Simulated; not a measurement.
All-electron atom: Er4+ in [Xe] 4f10. Calculated with a radial shooting solver on a logarithmic mesh with Libxc functionals: Dirac Kohn-Sham, PBE, spin-unpolarised, spherical densities, finite nucleus; open shells are shared between the two j in proportion to 2j + 1; Fermi nuclear charge, rms radius 5.2516 fm.

Unscreened Slater integrals over Kohn-Sham orbitals (cm^-1). Large and small components are both included.

\begin{tabular}{lr}
integral & value \\ \hline
F0(4f7/2,4f7/2) & 277610 \\
F2(4f7/2,4f7/2) & 132180 \\
F4(4f7/2,4f7/2) & 82968 \\
F6(4f7/2,4f7/2) & 59698 \\
F0(4f7/2,4f5/2) & 279400 \\
F2(4f7/2,4f5/2) & 133080 \\
F4(4f7/2,4f5/2) & 83544 \\
G2(4f7/2,4f5/2) & 132710 \\
G4(4f7/2,4f5/2) & 83321 \\
G6(4f7/2,4f5/2) & 59958 \\
F0(4f7/2,5p3/2) & 169430 \\
F2(4f7/2,5p3/2) & 56587 \\
G2(4f7/2,5p3/2) & 27226 \\
G4(4f7/2,5p3/2) & 21521 \\
F0(4f7/2,5p1/2) & 178340 \\
G4(4f7/2,5p1/2) & 25104 \\
F0(4f5/2,4f5/2) & 281240 \\
F2(4f5/2,4f5/2) & 134020 \\
F4(4f5/2,4f5/2) & 84144 \\
F0(4f5/2,5p3/2) & 169820 \\
F2(4f5/2,5p3/2) & 56109 \\
G2(4f5/2,5p3/2) & 26547 \\
G4(4f5/2,5p3/2) & 21065 \\
F0(4f5/2,5p1/2) & 178800 \\
G2(4f5/2,5p1/2) & 31542 \\
F0(5p3/2,5p3/2) & 140220 \\
F2(5p3/2,5p3/2) & 76028 \\
F0(5p3/2,5p1/2) & 144430 \\
G2(5p3/2,5p1/2) & 77266 \\
F0(5p1/2,5p1/2) & 149190 \\
\end{tabular}

The calculation behind this took 0.13 s (wall time) on one thread (processor not recorded).
